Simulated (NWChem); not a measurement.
Species: C₂HCl₂ cation

```xyz
5

Cl    -0.1975    -2.0631     0.0000
C      0.3004    -0.5841     0.0000
C      0.7329     0.6412     0.0000
Cl    -0.2749     1.9971     0.0000
H      1.8318     0.7794     0.0000
```
Atoms are numbered in this order, from 1.

Computed with NWChem. Pople sets run with spherical d functions. Medium grid unless said otherwise, to which SCAN and Minnesota functionals are sensitive. All runs use the structure optimised with PBE0/def2-SVP. Total energies of different functionals are on different scales.

```csv
level,energy (Ha),highest occupied level (eV),orbital gap (eV)
B3LYP/6-31G*,-996.7685,-13.57,3.09
PBE/6-31G*,-996.2758,-12.55,1.27
TPSS/6-31G*,-996.8042,-12.65,___
M06-L/6-31G*,-996.7255,-12.82,1.70
BP86/6-31G*,-996.8298,-12.65,1.29
SCAN/6-31G*,-996.7771,-12.88,1.71
KT2/6-31G*,-1004.9220,-12.63,1.39
CAM-B3LYP/6-31G*,-996.7158,-15.12,6.04
revPBE/6-31G*,-996.5652,-12.51,1.30
```

Some entries are withheld; supply them.


- TPSS/6-31G*, orbital gap (eV): 1.48
